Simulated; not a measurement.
Input (B3LYP-D3(BJ)/def2-TZVP):

Input:
```yaml
crystal:
  periodic: [false, false, false]
  atoms:
    - {symbol: F, position_ang: [1.61484385, -0.70804853, 0.00110808]}
    - {symbol: C, position_ang: [0.62334450, 0.18610362, -0.01767449]}
    - {symbol: C, position_ang: [-0.63636284, -0.20709400, 0.00729295]}
    - {symbol: F, position_ang: [-1.62752502, 0.68755181, -0.01134787]}
    - {symbol: H, position_ang: [0.96394584, 1.20964031, -0.05349123]}
    - {symbol: H, position_ang: [-0.97726278, -1.23053606, 0.04340223]}
basis:
  gaussian:
    orbitals: def2-TZVP
hamiltonian:
  xc: b3lyp
  dispersion: d3bj
relax: {f_tol: 0.002, max_steps: 150}
```

Output:

```
Functional definition: B3LYP
integrals: 0.04 GiB planned
760 factors; their error is unknown
mean field: 0.41 GiB planned
mean field evaluation 1: about -7539.6270 eV, gradient 3.7e1 eV
mean field evaluation 2: about -7540.1280 eV, gradient 3.3e1 eV
mean field evaluation 4: about -7542.3234 eV, gradient 3.9e-1 eV
mean field evaluation 8: about -7542.3310 eV, gradient 5.0e-2 eV
mean field -7542.33102001 eV, -277.1755526096 hartree, gradient 6.2e-5 eV, S^2 0.000000; 0 other end points of the search recorded, 0 dependent functions left out
the calculation of the forces begins
reference -7542.33120914 eV, -277.1755595602 hartree; 16, 16 occupied and 120, 120 virtual orbitals, 760 factors
relax step   1: F+E_penalty+E_count = -7542.45190976 eV  Δ(F+E_penalty+E_count) = +0.000e0 eV  max|allowed force component| = 3.419e-1 eV/Å  Δτ_max = 0.0000 Å  (26 SCF iters, accepted)
these checks for a lower state are left out or cut short: starts, cluster_reference, orbital_swaps, neighbouring_geometries, increment
integrals: 0.04 GiB planned
760 factors; their error is unknown
mean field: 0.41 GiB planned
mean field evaluation 16: about -7542.3269 eV, gradient 7.9e-1 eV
mean field -7542.33578253 eV, -277.1757276292 hartree, gradient 7.4e-6 eV, S^2 0.000000; 0 other end points of the search recorded, 0 dependent functions left out
the calculation of the forces begins
reference -7542.33597176 eV, -277.1757345833 hartree; 16, 16 occupied and 120, 120 virtual orbitals, 760 factors
relax step   2: F+E_penalty+E_count = -7542.45663712 eV  Δ(F+E_penalty+E_count) = -4.727e-3 eV  max|allowed force component| = 1.438e-1 eV/Å  Δτ_max = 0.0067 Å  (30 SCF iters, accepted)
these checks for a lower state are left out or cut short: starts, cluster_reference, orbital_swaps, neighbouring_geometries, increment
integrals: 0.04 GiB planned
760 factors; their error is unknown
mean field: 0.41 GiB planned
mean field -7542.33678901 eV, -277.1757646165 hartree, gradient 7.5e-6 eV, S^2 0.000000; 0 other end points of the search recorded, 0 dependent functions left out
the calculation of the forces begins
reference -7542.33697822 eV, -277.1757715699 hartree; 16, 16 occupied and 120, 120 virtual orbitals, 760 factors
relax step   3: F+E_penalty+E_count = -7542.45764051 eV  Δ(F+E_penalty+E_count) = -1.003e-3 eV  max|allowed force component| = 2.664e-2 eV/Å  Δτ_max = 0.0047 Å  (31 SCF iters, accepted)
these checks for a lower state are left out or cut short: starts, cluster_reference, orbital_swaps, neighbouring_geometries, increment
integrals: 0.04 GiB planned
760 factors; their error is unknown
mean field: 0.41 GiB planned
mean field evaluation 32: about -7542.3366 eV, gradient 4.1e-1 eV
mean field -7542.33680195 eV, -277.1757650922 hartree, gradient 7.5e-6 eV, S^2 0.000000; 0 other end points of the search recorded, 0 dependent functions left out
the calculation of the forces begins
reference -7542.33699112 eV, -277.1757720439 hartree; 16, 16 occupied and 120, 120 virtual orbitals, 760 factors
relax step   4: F+E_penalty+E_count = -7542.45765357 eV  Δ(F+E_penalty+E_count) = -1.306e-5 eV  max|allowed force component| = 1.142e-2 eV/Å  Δτ_max = 0.0007 Å  (31 SCF iters, accepted)
these checks for a lower state are left out or cut short: starts, cluster_reference, orbital_swaps, neighbouring_geometries, increment
integrals: 0.04 GiB planned
760 factors; their error is unknown
mean field: 0.41 GiB planned
mean field -7542.33680194 eV, -277.1757650918 hartree, gradient 7.6e-6 eV, S^2 0.000000; 0 other end points of the search recorded, 0 dependent functions left out
the calculation of the forces begins
reference -7542.33699111 eV, -277.1757720435 hartree; 16, 16 occupied and 120, 120 virtual orbitals, 760 factors
relax step   5: F+E_penalty+E_count = -7542.45765470 eV  Δ(F+E_penalty+E_count) = -1.122e-6 eV  max|allowed force component| = 8.226e-3 eV/Å  Δτ_max = 0.0002 Å  (31 SCF iters, accepted)
these checks for a lower state are left out or cut short: starts, cluster_reference, orbital_swaps, neighbouring_geometries, increment
integrals: 0.04 GiB planned
760 factors; their error is unknown
mean field: 0.41 GiB planned
mean field -7542.33680231 eV, -277.1757651054 hartree, gradient 7.4e-6 eV, S^2 0.000000; 0 other end points of the search recorded, 0 dependent functions left out
the calculation of the forces begins
reference -7542.33699148 eV, -277.1757720572 hartree; 16, 16 occupied and 120, 120 virtual orbitals, 760 factors
relax step   6: F+E_penalty+E_count = -7542.45765527 eV  Δ(F+E_penalty+E_count) = -5.717e-7 eV  max|allowed force component| = 2.920e-4 eV/Å  Δτ_max = 0.0001 Å  (32 SCF iters, accepted)
integrals: 0.04 GiB planned
760 factors; their error is unknown
mean field: 0.41 GiB planned
mean field evaluation 64: about -7542.3366 eV, gradient 4.1e-1 eV
mean field -7542.33680231 eV, -277.1757651054 hartree, gradient 7.3e-6 eV, S^2 0.000000; 1 other end points of the search recorded, 0 dependent functions left out
the calculation of the forces begins
reference -7542.33699148 eV, -277.1757720572 hartree; 16, 16 occupied and 120, 120 virtual orbitals, 760 factors
Total energy: -7542.45784444 eV, -277.1802133214 hartree
Atom 0 at     1.617169    -0.719167     0.001418 Å, force    -0.000160    -0.000011     0.000152 eV/Å
Atom 1 at     0.623101     0.186931    -0.017586 Å, force    -0.000062     0.000012    -0.000292 eV/Å
Atom 2 at    -0.636106    -0.207726     0.007414 Å, force     0.000049    -0.000004    -0.000264 eV/Å
Atom 3 at    -1.630169     0.698376    -0.011686 Å, force     0.000159    -0.000003     0.000143 eV/Å
Atom 4 at     0.955248     1.214629    -0.053653 Å, force    -0.000072     0.000010     0.000135 eV/Å
Atom 5 at    -0.968260    -1.235425     0.043383 Å, force     0.000086    -0.000003     0.000126 eV/Å
Dipole moment:    -0.000000    -0.000002    -0.000008 e Å
```
